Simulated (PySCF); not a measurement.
Distorted geometries of Er(HCOO)3

Er(HCOO)3 (singlet in the valence; each metal's 4f electrons, 11 of them, lie in its core potential, out of spins and levels). PySCF 2.14.0, RKS PBE, Er lcecp-1-SVP with ECP57, O def2-SVP, C def2-SVP, H def2-SVP; non-relativistic Hamiltonian with scalar-relativistic core potentials where named; density fitting; no spin-orbit coupling. Relaxed geometry:

```xyz
13

Er    0.0000    0.0000    0.0000
O     2.0282    0.2396    1.0863
O     2.0282   -0.2395   -1.0863
C     2.6532    0.0000    0.0000
H     3.7726    0.0000    0.0000
O    -1.2216    1.6367    1.0863
O    -0.8067    1.8762   -1.0863
C    -1.3266    2.2977    0.0000
H    -1.8864    3.2672    0.0000
O    -0.8066   -1.8762    1.0863
O    -1.2215   -1.6367   -1.0863
C    -1.3266   -2.2978    0.0000
H    -1.8863   -3.2672    0.0000
```

Problem. Order these distorted geometries by energy above the relaxed one, lowest first.
A.
```xyz
13

Er   -0.0343   -0.1575   -0.1069
O     1.8622    0.4800    1.1420
O     2.1416   -0.1392   -1.0474
C     2.8668   -0.1303    0.0892
H     3.8756    0.1778   -0.2907
O    -1.5230    1.7519    1.0171
O    -0.7474    1.9848   -1.0826
C    -1.2994    2.4782   -0.0399
H    -2.0502    3.2502   -0.1895
O    -0.6933   -1.8831    1.1641
O    -0.8385   -1.8638   -1.0215
C    -1.4542   -2.3752    0.0792
H    -2.1059   -3.5737    0.2869
```
B.
```xyz
13

Er    0.0232    0.0544    0.0237
O     2.0174    0.2085    1.0766
O     2.0835   -0.2132   -1.0212
C     2.6743   -0.0203   -0.0356
H     3.7631   -0.0029    0.0230
O    -1.1973    1.6530    1.1003
O    -0.8167    1.8725   -1.0662
C    -1.3499    2.2755    0.0452
H    -1.9146    3.2478    0.0070
O    -0.8419   -1.9030    1.0454
O    -1.2065   -1.6413   -1.1229
C    -1.3198   -2.2618   -0.0596
H    -1.9149   -3.2693   -0.0157
```
C.
```xyz
13

Er    0.1452    0.0863   -0.1019
O     1.7668    0.3521    0.9702
O     1.8263   -0.1832   -1.3041
C     2.8835   -0.0739    0.0245
H     3.8416    0.0527   -0.0809
O    -1.2986    1.4980    1.2167
O    -0.6990    1.9448   -1.1367
C    -1.4098    2.4125    0.0257
H    -1.8622    3.2617   -0.0449
O    -0.8391   -1.8866    1.1937
O    -1.4006   -1.5848   -0.8246
C    -1.1927   -2.3829   -0.0331
H    -1.7613   -3.4967    0.0951
```

Solution. B (0.67 eV), A (6.06 eV), C (9.74 eV).

Problem. Which forces (eV/Å) act in the one that lies 9.74 eV up?

Solution. 
```
Er   -6.32  -0.67  -0.48
O    10.40  -1.20   0.35
O     6.58  -0.73   2.46
C   -18.43   1.55  -1.08
H     6.75   0.71  -0.20
O    -0.59   4.77  -5.65
O    -2.96   2.20   4.69
C     7.63 -13.34   0.77
H    -3.64   6.28  -0.02
O     1.24  -1.46  -2.06
O    -1.34   5.68  -9.65
C    -1.07  -5.69  11.78
H     1.76   1.91  -0.92
```
Forces carry noise of the integration grid, about 0.01 to 0.03 eV/Å.

An lcecp potential fixes the number of 4f electrons, so in runs with it no electron can move into or out of that shell.

Time and hardware: 4 timed runs behind this (inputs of 13 atoms) took 14 to 49 s of wall time each, on 4 threads of AMD EPYC 7R43 (Zen 3). The hosts were shared with other jobs, which can slow a run.
